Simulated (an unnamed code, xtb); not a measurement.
One start, two levels: C3H12Si2 (intended: SMILES CC(C)([SiH3])[SiH3]), positions of C2 and Si4 exchanged.

```xyz
17

C      1.3123     0.6256     0.6968
C     -0.8933    -1.0245     1.1921
C      0.6237    -0.9323    -1.1580
Si     0.1257    -0.0199    -0.0299
Si    -0.9831     1.3218    -0.7452
H      1.9714    -0.1539     1.1368
H      0.9600     1.2889     1.5165
H      1.9183     1.2339    -0.0091
H     -0.2306    -1.4045    -1.6903
H      1.2708    -1.7390    -0.7506
H      1.2177    -0.3513    -1.8964
H     -0.0564    -2.0852     1.7722
H     -1.3818    -0.1468     2.2662
H     -2.0383    -1.6322     0.4976
H     -1.4711     2.1882     0.3383
H     -0.2175     2.1285    -1.7070
H     -2.1276     0.7028    -1.4304
```
Charge 0, spin multiplicity 1.

With GFN2-xTB (xtb 6.7.1) the first stationary point (very flat minimum (lowest mode 12 cm⁻¹; its symmetry is not resolved)) lies 331.1 kcal/mol below the start; it keeps the skeleton set by the exchange, with Si4 central, and is an isomer of the intended structure (relative to the intended bonds: lost C1–C2, C2–C3, C2–Si5, Si4–H12 …; formed C1–Si4, C2–H12, C2–H13, C2–H14 …), SMILES C[Si](C)(C)[SiH3]; point group C3v.

Question: What does PBE-D3(BJ)/def2-TZVP, restricted as run in the unnamed code give from the same start?

Answer: The same connectivity: the first stationary point (minimum) lies 221.8 kcal/mol below the start; it is again an isomer of the intended structure (relative to the intended bonds: lost C1–C2, C2–C3, C2–Si5, Si4–H12 …; formed C1–Si4, C2–H12, C2–H13, C2–H14 …), SMILES C[Si](C)(C)[SiH3]; point group C3v.
Bond lengths (Å): C1–Si4 1.889, C1–H6 1.101, C1–H7 1.100, C1–H8 1.100, C2–Si4 1.889, C2–H12 1.101, C2–H13 1.100, C2–H14 1.100, C3–Si4 1.889, C3–H9 1.100, C3–H10 1.101, C3–H11 1.100, Si4–Si5 2.354, Si5–H15 1.500 (the first ones only); angles (°): Si4–C1–H6 110.4, Si4–C1–H7 111.3, Si4–C1–H8 111.3, H6–C1–H7 107.9, H6–C1–H8 107.9, H7–C1–H8 107.9, Si4–C2–H12 110.4, Si4–C2–H13 111.3, Si4–C2–H14 111.3, H12–C2–H13 107.9, H12–C2–H14 107.9, H13–C2–H14 107.9, Si4–C3–H9 111.3, Si4–C3–H10 110.4 (the first ones only). PBE-D3(BJ): The intended structure (SMILES CC(C)([SiH3])[SiH3]) lies 26.8 kcal/mol higher at this level. Bonds are judged by distance (1.2 times the sum of covalent radii, 1.32 for bridging hydrogen, 1.5 where pieces are held stiffly; atoms across a flat four-ring of two O, N, S or halogen bridges, and doubly bridged s-block atoms, are not joined).
